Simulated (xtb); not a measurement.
carbon tetrabromide (CBr4), singlet, at a GFN2-xTB geometry.

Here is a job for xtb.
```
$ xtb mol.xyz --gfn 2 --alpb dmf --json

# file mol.xyz
5

Br     1.88985705    -0.40657397    -0.16942869
C     -0.00000000     0.00000000     0.00000000
Br    -0.29724605     1.87434458    -0.40502511
Br    -0.58108731    -0.36980271     1.81415315
Br    -1.01152370    -1.09796790    -1.23969935
```

**Question.** What does this run give for the partial charges in atom order, dipole moment, HOMO-LUMO gap, total energy?

**Answer.** 
* **partial charges in atom order**: Br1 -0.06, C2 0.22, Br3 -0.06, Br4 -0.06, Br5 -0.06
* **dipole moment**: 0.00 D
* **HOMO-LUMO gap**: 3.31 eV
* **total energy**: -18.442717 Ha
